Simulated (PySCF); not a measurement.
Compound: Zr(C5H4SH)Cl3, C5H5Cl3SZr (singlet state).
Bonds: Zr1–C2, Zr1–C4, Zr1–C5, Zr1–C6, Zr1–C7, Zr1–Cl13, Zr1–Cl14, Zr1–Cl15, C2–S3, C2–C4, C2–C7, C4–C5, C5–C6, C6–C7. Hydrogens: H8 on S3; H9 on C4; H10 on C5; H11 on C6; H12 on C7.

The closed-shell ground state was solved at several levels (PySCF, density fitting, gas phase). Isolated species at its PBE0-D3(BJ)/def2-SVP geometry, gas phase. Atoms past krypton carry effective core potentials; spin–orbit coupling is left out.

```json
{"level": "KT2/pcSseg-1 (def2-TZVP on Zr)", "basis functions": "246", "total energy (Eh)": "-2036.5810", "HOMO (eV)": "-6.20", "LUMO (eV)": "-3.08", "gap (eV)": "3.12", "dipole (D)": "4.10"}
{"level": "B3LYP/def2-SVPD", "basis functions": "282", "total energy (Eh)": "-2019.0633", "HOMO (eV)": "-6.96", "LUMO (eV)": "-2.41", "gap (eV)": "4.55", "dipole (D)": "4.12"}
```

Question: Estimate the row for PBE0/pcSseg-1 (def2-TZVP on Zr), a basis of 246 functions; the other rows only guide the guess.

Answer: Total energy -2018.7419 Eh, HOMO -7.23 eV, LUMO -2.24 eV, gap 4.99 eV, dipole 4.26 D.

Question: Over all these levels, which gives the widest orbital gap and which the narrowest?

Answer: PBE0/pcSseg-1 (def2-TZVP on Zr) (global hybrid, 25 % exact exchange) has the widest, 4.99 eV, and KT2/pcSseg-1 (def2-TZVP on Zr) (GGA) the narrowest, 3.12 eV. The two share the basis. From the narrowest to the widest the HOMO moves by -1.03 eV and the LUMO by +0.84 eV.

Question: How far do the dipole and the HOMO energy spread over the levels?

Answer: The dipole runs from 4.10 to 4.26 D (mean 4.16 D) and the HOMO from -7.23 to -6.20 eV.

Wall-clock times with 15 atoms in the input: PBE0/pcSseg-1 Zr:def2-TZVP NMR shielding, 82 s; KT2/pcSseg-1 Zr:def2-TZVP NMR shielding, 86 s; TDDFT B3LYP/def2-SVPD, 6.4 min. They ran on one thread of Arm Neoverse V1. Each time covers all that its run computed. The hosts were shared, so the times are rough.
